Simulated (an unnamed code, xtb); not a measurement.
System: LaO, charge 0, multiplicity 2. The spin state was set by rule; other spins were not relaxed. SMILES: [O]=[La]

Atoms: La1, O2. Bonds: La1-O2.

Optimised bond lengths (Å) and angles (degrees) at several levels: GFN-FF with xtb; GFN1-xTB with xtb; r2SCAN/def2-TZVP with the unnamed code; PBE0/def2-TZVP with the unnamed code; MP2/def2-TZVP with the unnamed code.

| coordinate | GFN-FF | GFN1-xTB | r2SCAN/def2-TZVP | PBE0/def2-TZVP | MP2/def2-TZVP |
|---|---|---|---|---|---|
| La1-O2 | 2.065 | 1.613 | 1.919 | (withheld) | 1.949 |

### Question
Complete the blanks.

### Answer

- La1-O2, PBE0/def2-TZVP: 1.904
